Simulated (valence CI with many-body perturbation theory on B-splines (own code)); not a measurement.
Which ion has this spectrum?

A relativistic CI+MBPT calculation for an atom or ion with 15 electrons gives these levels (Ry):

```
  J  Parity       E     g
3/2     odd   0.000  1.32
3/2    even  21.128  0.77
5/2    even  35.735  1.18
3/2     odd  59.598  1.45
5/2     odd  60.623  1.18
1/2     odd  62.056  0.64
5/2    even  76.713  1.44
3/2    even  79.100  1.13
1/2    even  79.548  1.92
5/2    even  80.410  0.95
1/2    even  80.768  0.27
3/2    even  80.872  0.91
7/2    even  81.502  1.00
5/2    even  84.359  1.14
```

The energies are calculated, and their last digits are not significant.

(1) Which is it?
A. At70+
B. Rn71+
C. Ac74+
D. Ra73+

Results:

(1) D. Ra73+, ground level (3s^2 3p1/2^2 3p3/2) J=3/2.

Time and hardware: the run behind this needed 2.3 min of wall time on one thread of Intel Xeon Platinum 8559C (Emerald Rapids). The host was shared, so the time is rough.
